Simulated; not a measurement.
All-electron atom: Pd+ in [Kr] 4d9.

Method: Dirac Kohn-Sham, Wu-Cohen GGA, spin-unpolarised, spherical densities, finite nucleus; open shells are shared between the two j in proportion to 2j + 1; Fermi nuclear charge, rms radius 4.5318 fm; computed with a radial shooting solver on a logarithmic mesh with Libxc functionals.

Energy parts (Ry):
| part | energy |
|---|---|
| total | -10091.64634 |
| kinetic | 10540.22128 |
| electron-nucleus | -24427.57004 |
| Hartree | 4082.11242 |
| exchange-correlation | -286.41000 |

Orbitals (lengths in bohr, moments of r in powers of bohr; <r^-3> diverges for s and p1/2; r(90%) holds 90 % of the orbital's charge):
orbital,occ.,eigenvalue (Ry),r(90%),<1/r>,<r^-3>,<r>
1s1/2,2,-1775.681,0.0571,48.23,-,0.03186
2s1/2,2,-259.8993,0.214,11.09,-,0.1380
2p1/2,2,-241.1931,0.192,11.07,-,0.1171
2p3/2,4,-229.4757,0.199,10.43,3252,0.1221
3s1/2,2,-47.52843,0.559,3.861,-,0.3793
3p1/2,2,-40.13876,0.560,3.766,-,0.3713
3p3/2,4,-38.09681,0.576,3.611,575.9,0.3822
3d3/2,4,-24.98949,0.564,3.443,87.71,0.3557
3d5/2,6,-24.58237,0.569,3.403,82.78,0.3592
4s1/2,2,-7.09953,1.38,1.465,-,0.9451
4p1/2,2,-4.81431,1.51,1.341,-,1.019
4p3/2,4,-4.48515,1.56,1.292,92.71,1.051
4d3/2,3.6,-1.09624,2.33,0.9391,7.878,1.447
4d5/2,5.4,-1.06085,2.37,0.9248,7.316,1.469

The highest occupied level is 4d5/2 at -14.434 eV. Summed over all electrons, <r^2> = 35.99 bohr^2, which gives a Langevin (diamagnetic) susceptibility term of -28.5 x 10^-6 cm^3/mol. The electron density at the nucleus is 1.327e+05 e/bohr^3. For comparison, the ionisation energy in NIST's Atomic Spectra Database is 19.4 eV (semi-empirical). In exact Kohn-Sham theory the highest level is minus the ionisation energy, but local and semilocal functionals leave it too shallow, through self-interaction and a potential that decays too fast; potentials with the right tail come closer.

Beside tabulated values, note that spin-unpolarised runs miss the spin-polarisation part of the exchange energy of open shells.

Cost: the calculation behind this took 0.15 s on one thread (processor not recorded).
